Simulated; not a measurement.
The numbers below are computed, except where a source is named.
Task: Code: a radial shooting solver on a logarithmic mesh with Libxc functionals. Model: scalar-relativistic Kohn-Sham, LDA (Slater exchange, VWN5 correlation), spin-polarised, spherical densities, finite nucleus; open shells are filled with parallel spins first (spin-orbit coupling, left out, can overturn this in heavy ions); Fermi nuclear charge, rms radius of each element as measured or else 0.836 A^(1/3) + 0.57 fm. Response by self-consistent Sternheimer equations with the Hartree and adiabatic LDA kernel, the relativistic mass of each level held fixed and spin-orbit coupling left out. For heavy and open-shell atoms this level of theory can miss by tens of per cent. Estimate the static dipole polarisabilities of Sc+ ([Ar] 3d1 4s1) and Es3+ ([Rn] 5f10) and the C6 coefficients of the three pairs.

Result: alpha = 52.71 and 7.254 bohr^3; C6 = 344.4 (Sc+-Sc+), 93.56 (Sc+-Es3+), 51.42 (Es3+-Es3+) hartree bohr^6.

Of two timed runs behind this, the shorter took 0.57 s of wall time and the longer 1.9 s, on one thread (processor not recorded).
